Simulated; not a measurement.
Species: C2H3, net charge 1, singlet state. It need not be the lowest isomer of its formula. 
Coordinates optimised at B3LYP-D3(BJ)/def2-TZVP:
SMILES: [CH][CH+].[H]
```xyz
5

C     -0.6093    -0.0715    -0.0082
C      0.6086    -0.0774     0.0055
H     -1.6878    -0.0752    -0.0204
H      1.6870    -0.0915     0.0174
H      0.0049     1.0601     0.0193
```
Charge +1, spin multiplicity 1.

Property: vertical electron affinity (to the doublet state of charge +0; a negative value means that the extra electron is unbound and the number depends on the basis; each state is the SCF solution reached for its spin), in eV. Correlated levels leave the core frozen unless marked. UHF or UKS for open shells. No spin-orbit coupling. No relativistic terms. Basis-set limits of correlation are two-point, X^-3; Hartree-Fock from the larger set. [CCSD(T)-MP2]/basis is that difference in the basis named.

| level | program | vertical electron affinity (eV) |
|---|---|---|
| BHLYP/def2-TZVPD | unnamed code | 5.24 |
| B2PLYP/def2-TZVPD | unnamed code | 5.25 |
| SCS-MP2/aug-cc-pVDZ | unnamed code | 4.87 |
| RI-MP2/CBS(aug-cc-pVTZ,aug-cc-pVQZ)+[CCSD(T)-MP2]/aug-cc-pVTZ | unnamed code | [?] |

Task: What belongs in the gaps?

Result: 
- RI-MP2/CBS(aug-cc-pVTZ,aug-cc-pVQZ)+[CCSD(T)-MP2]/aug-cc-pVTZ, vertical electron affinity (eV): 5.26
